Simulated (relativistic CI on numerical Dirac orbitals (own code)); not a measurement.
Radial Dirac CI calculation of V I.

Command:

```sh
python run_levels.py task.json out
```

Input:

```
atom V  Z=23  charge=0  electrons=23
nucleus A=51  rms_radius_fm=3.6002
hamiltonian dirac-coulomb  breit=on  qed=on  c_scale=2
orbitals kli  potential=per-configuration
slater_scale 1
correlation none
mixing on
grid step=0.0125 r_max=201.2
scf mixing=0.4 start=green max_iterations=150 tolerance=2e-08 node_fill=0.05
configurations
  [Ar] 3d3 4s2
  [Ar] 3d4 4s
  [Ar] 3d3 4s 4p
  [Ar] 3d5
  [Ar] 3d3 4s 5s
end
```

Output:

```
SCF 1: [Ar] 3d3 4s2
 iter      energy (Ha)   residual   last orbital (Ha)
    1      -943.759672   3.41e-01     -0.23506
    2      -944.033597   2.02e-01     -0.29333
    3      -944.084121   1.26e-01     -0.27364
    4      -944.119217   7.43e-03     -0.23935
    5      -944.119535   3.29e-03     -0.23519
    6      -944.119636   4.58e-04     -0.23260
    7      -944.119656   1.81e-05     -0.23230
    8      -944.119657   4.12e-06     -0.23229
    9      -944.119658   1.92e-07     -0.23228
   10      -944.119658   6.31e-09     -0.23228
SCF 2: [Ar] 3d4 4s
 iter      energy (Ha)   residual   last orbital (Ha)
    1      -943.767893   3.76e-01     -0.23506
    2      -943.991494   1.89e-01     -0.25965
    3      -944.071020   1.15e-02     -0.29105
    4      -944.070913   1.32e-02     -0.28975
    5      -944.070708   3.54e-03     -0.30197
    6      -944.070914   2.13e-03     -0.30234
    7      -944.071034   7.63e-05     -0.30298
    8      -944.071034   6.47e-05     -0.30296
    9      -944.071033   2.58e-06     -0.30292
   10      -944.071033   8.50e-07     -0.30292
   11      -944.071033   1.91e-07     -0.30292
   12      -944.071033   2.41e-08     -0.30292
   13      -944.071033   2.57e-08     -0.30292
   14      -944.071033   2.04e-09     -0.30292
SCF 3: [Ar] 3d3 4s 4p
 iter      energy (Ha)   residual   last orbital (Ha)
    1      -943.657203   3.41e-01     -0.12813
    2      -943.954314   1.99e-01     -0.14442
    3      -944.024043   7.84e-02     -0.14375
    4      -944.039301   6.98e-03     -0.14398
    5      -944.039912   1.60e-03     -0.14387
    6      -944.039811   1.08e-03     -0.14400
    7      -944.039867   1.80e-05     -0.14422
    8      -944.039871   2.44e-05     -0.14423
    9      -944.039870   5.05e-07     -0.14423
   10      -944.039870   2.64e-08     -0.14423
   11      -944.039870   5.85e-09     -0.14423
SCF 4: [Ar] 3d5
 iter      energy (Ha)   residual   last orbital (Ha)
    1      -943.591272   4.10e-01     -0.17661
    2      -943.805034   1.59e-01     -0.12133
    3      -943.902231   1.37e-01     -0.17862
    4      -943.938304   1.56e-02     -0.16867
    5      -943.938090   4.16e-03     -0.15881
    6      -943.938401   6.28e-04     -0.16067
    7      -943.938398   5.48e-05     -0.16061
    8      -943.938401   9.89e-05     -0.16060
    9      -943.938397   1.79e-06     -0.16056
   10      -943.938397   6.38e-07     -0.16056
   11      -943.938397   6.88e-09     -0.16056
SCF 5: [Ar] 3d3 4s 5s
 iter      energy (Ha)   residual   last orbital (Ha)
    1      -943.576646   3.37e-01     -0.07830
    2      -943.892337   1.98e-01     -0.08026
    3      -943.963506   7.78e-02     -0.07978
    4      -943.977874   6.58e-03     -0.07947
    5      -943.978219   1.91e-03     -0.07933
    6      -943.978118   9.22e-04     -0.07926
    7      -943.978182   1.14e-04     -0.07927
    8      -943.978178   2.58e-05     -0.07927
    9      -943.978177   2.64e-06     -0.07927
   10      -943.978178   6.32e-08     -0.07927
   11      -943.978178   2.10e-08     -0.07927
   12      -943.978178   5.06e-10     -0.07927
orbital energies (Ha): 2p1/2 -18.6480  2p3/2 -18.5835  3s -2.6342  3p1/2 -1.7011  3p3/2 -1.6937  3d3/2 -0.2710  3d5/2 -0.2704  4s -0.2323
configuration averages (Ha): Dirac-Coulomb, Breit, QED
  3d3 4s2                       -944.119658    0.076580    0.180571
  3d4 4s                        -944.071033    0.076494    0.180464
  3d3 4s 4p                     -944.039870    0.076569    0.180506
  3d5                           -943.938397    0.076433    0.180384
  3d3 4s 5s                     -943.978178    0.076560    0.180526
levels: no., configuration, term, J, E (cm-1), weight
   1 3d3 4s2                4F   3/2              0.0  0.98
   2 3d3 4s2                4F   5/2             33.3  0.98
   3 3d3 4s2                4F   7/2             79.3  0.98
   4 3d3 4s2                4F   9/2            137.3  0.98
   5 3d4 4s                 6D   1/2           1425.2  1.00
   6 3d4 4s                 6D   3/2           1435.3  1.00
   7 3d4 4s                 6D   5/2           1452.2  1.00
   8 3d4 4s                 6D   7/2           1475.5  1.00
   9 3d4 4s                 6D   9/2           1505.0  1.00
  10 3d3 4s 4p              6G*  3/2           6793.6  1.00
  11 3d3 4s 4p              6G*  5/2           6814.9  1.00
  12 3d3 4s 4p              6G*  7/2           6844.6  1.00
  13 3d3 4s 4p              6G*  9/2           6882.6  1.00
  14 3d3 4s 4p              6G*  11/2          6928.9  1.00
lowest total energy -943.941182 Ha
end: converged
```

Against the reference input this run has: speed of light × 2. The reference run ends at -947.739593 Ha with Breit and QED terms. With a changed speed of light or nuclear radius the levels are not those of the real ion, and the QED model is not rescaled.

With so few configurations and no correlation, terms lie too far apart (by 10 to 50 % or more near neutrality), their order can be wrong, and levels of other configurations are missing. Terms and fine structure of an open d or f shell near neutrality can be off by tens of per cent either way.

Run time about 0.24 s of CPU on one thread of Neoverse-V2 (shared host).
